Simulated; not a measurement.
Question: All-electron atom: Rn LXI in [Ar] 3d8. Method: Dirac Kohn-Sham, relativistic LDA (MacDonald-Vosko exchange, VWN5 correlation), spin-unpolarised, spherical densities, finite nucleus; open shells fill j = l - 1/2 first; Fermi nuclear charge, rms radius 5.6915 fm; computed with a radial shooting solver on a logarithmic mesh with Libxc functionals.

Spin-orbit splittings of the eigenvalues, e(l+1/2) - e(l-1/2), with zeta = 2 splitting/(2l+1) and mean radii in bohr:

| shell | occ. | splitting (eV) | zeta (eV) | <r> j=l-1/2 | <r> j=l+1/2 |
|---|---|---|---|---|---|
| 2p | 6 | 2731 | 1821 | 0.05106 | 0.06034 |
| 3p | 6 | 664.2 | 442.8 | 0.1488 | 0.1640 |
| 3d | 8 | ? | ? | 0.1410 | 0.1456 |

Estimate the 3d splitting.

Answer: 144.1 eV (zeta = 57.65 eV).

Timing: the calculation behind this needed 0.07 s of wall time on one thread (processor not recorded).
